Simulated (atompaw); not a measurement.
## nickel (Ni) PAW (atompaw): all-electron and pseudo phase curves

```json
{
  "Element": "Ni",
  "Generator": "atompaw 4.2.0.5",
  "Type": "PAW",
  "Functional": "LDA (PW92)",
  "Relativity": "scalar-relativistic",
  "Frozen core": "[Ne]",
  "Valence charge": "18",
  "Reference configuration": "3s2 3p6 3d8 4s1.5 4p0 (charge +0.5)",
  "Partial waves": "3s (bound): rc 1.25 bohr; 4s (bound): rc 1.05 bohr; 3p (bound): rc 0.95 bohr; 4p (bound, empty): rc 1.30 bohr; 3d (bound): rc 1.30 bohr; 3d channel at 0.55 Ry: rc 1.20 bohr",
  "Local potential": "troulliermartins scheme with l = 3 at 0 Ry, radius 1.05 bohr",
  "Core correction": "smooth core density matched at 0.75 bohr",
  "Augmentation charge": "besselshape compensation charge, radius 0.95 bohr; PAW radius 1.30 bohr; waves and projectors: custom polynom2 7 10 vanderbiltortho"
}
```

The phase is arctan(r·u′/u) with u = r·R(r), unwrapped; energies in Ry, scanned from -10 to 5 Ry. A pole is an energy at which the radial function vanishes at the test radius. The pseudo phase is shifted by a multiple of π to meet the all-electron one at the reference energy, and phase errors are pseudo minus all-electron; the curves can meet again beyond the range given. Levels narrower than the energy grid can be missing from the lists of poles.

```csv
channel,radius (bohr),reference energy (Ry),"poles, all-electron","poles, pseudo",unbroken range about the reference energy with phases within 0.05 rad,phase error 1 Ry above the reference energy (rad)
s,1.31,-0.70,-7.41,-7.40,below 3.8,+0.001
p,1.31,-0.32,-4.27,"-4.30, 4.90",below 2.1,-0.003
d,1.31,-0.99,0.75,0.75,the whole range,+0.000
```

A Bessel basis up to 400 Ry misses an occupied level by 0.10 Ry, so cutoffs were not judged. Note: ghost state, extra bound levels that the all-electron valence spectrum of the same l lacks: s at -204.9 eV (other channels not judged).

Phases in the s channel:

```json
{"E (Ry)": "-10.00", "all-electron": "0.885", "pseudo": "0.903"}
{"E (Ry)": "-9.52", "all-electron": "0.487", "pseudo": "0.509"}
{"E (Ry)": "-9.04", "all-electron": "-0.477", "pseudo": "-0.466"}
{"E (Ry)": "-8.56", "all-electron": "-1.170", "pseudo": "-1.170"}
{"E (Ry)": "-8.08", "all-electron": "-1.423", "pseudo": "-1.423"}
{"E (Ry)": "-7.60", "all-electron": "-1.540", "pseudo": "-1.539"}
{"E (Ry)": "-7.12", "all-electron": "-1.609", "pseudo": "-1.607"}
{"E (Ry)": "-6.64", "all-electron": "-1.655", "pseudo": "-1.653"}
{"E (Ry)": "-6.16", "all-electron": "-1.689", "pseudo": "-1.687"}
{"E (Ry)": "-5.68", "all-electron": "-1.716", "pseudo": "-1.714"}
{"E (Ry)": "-5.20", "all-electron": "-1.739", "pseudo": "-1.738"}
{"E (Ry)": "-4.72", "all-electron": "-1.760", "pseudo": "-1.759"}
{"E (Ry)": "-4.24", "all-electron": "-1.780", "pseudo": "-1.778"}
{"E (Ry)": "-3.76", "all-electron": "-1.799", "pseudo": "-1.798"}
{"E (Ry)": "-3.28", "all-electron": "-1.818", "pseudo": "-1.817"}
{"E (Ry)": "-2.80", "all-electron": "-1.837", "pseudo": "-1.836"}
{"E (Ry)": "-2.32", "all-electron": "-1.857", "pseudo": "-1.856"}
{"E (Ry)": "-1.84", "all-electron": "-1.878", "pseudo": "-1.878"}
{"E (Ry)": "-1.36", "all-electron": "-1.901", "pseudo": "-1.901"}
{"E (Ry)": "-0.88", "all-electron": "-1.927", "pseudo": "-1.927"}
{"E (Ry)": "-0.40", "all-electron": "-1.955", "pseudo": "-1.955"}
{"E (Ry)": "0.08", "all-electron": "-1.988", "pseudo": "-1.987"}
{"E (Ry)": "0.56", "all-electron": "-2.025", "pseudo": "-2.024"}
{"E (Ry)": "1.04", "all-electron": "-2.070", "pseudo": "-2.068"}
{"E (Ry)": "1.52", "all-electron": "-2.123", "pseudo": "-2.119"}
{"E (Ry)": "2.00", "all-electron": "-2.188", "pseudo": "-2.181"}
{"E (Ry)": "2.48", "all-electron": "-2.269", "pseudo": "-2.256"}
{"E (Ry)": "2.96", "all-electron": "-2.371", "pseudo": "-2.349"}
{"E (Ry)": "3.44", "all-electron": "-2.503", "pseudo": "-2.466"}
{"E (Ry)": "3.92", "all-electron": "-2.671", "pseudo": "-2.613"}
{"E (Ry)": "4.40", "all-electron": "-2.880", "pseudo": "-2.792"}
{"E (Ry)": "4.88", "all-electron": "-3.124", "pseudo": "-3.004"}
```

Cost: the atompaw run behind this took 4 s (wall time) on one thread (processor not recorded).
